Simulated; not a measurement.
Question: Method: non-relativistic Kohn-Sham, LDA (Slater exchange, Perdew-Wang correlation), spin-unpolarised, spherical densities, point nucleus; computed with a radial shooting solver on a logarithmic mesh with Libxc functionals. Response by self-consistent Sternheimer equations with the Hartree and adiabatic LDA kernel. For heavy and open-shell atoms this level of theory can miss by tens of per cent. Estimate the static dipole polarisabilities of Si3+ ([Ne] 3s1) and Ne+ ([He] 2s2 2p5) and the C6 coefficients of the three pairs.

Answer: alpha = 6.319 and 1.408 bohr^3; C6 = 11.31 (Si3+-Si3+), 4.289 (Si3+-Ne+), 2.481 (Ne+-Ne+) hartree bohr^6.

Timing: of two timed runs behind this, the shorter took 0.25 s of wall time and the longer 0.38 s, on one thread (processor not recorded).
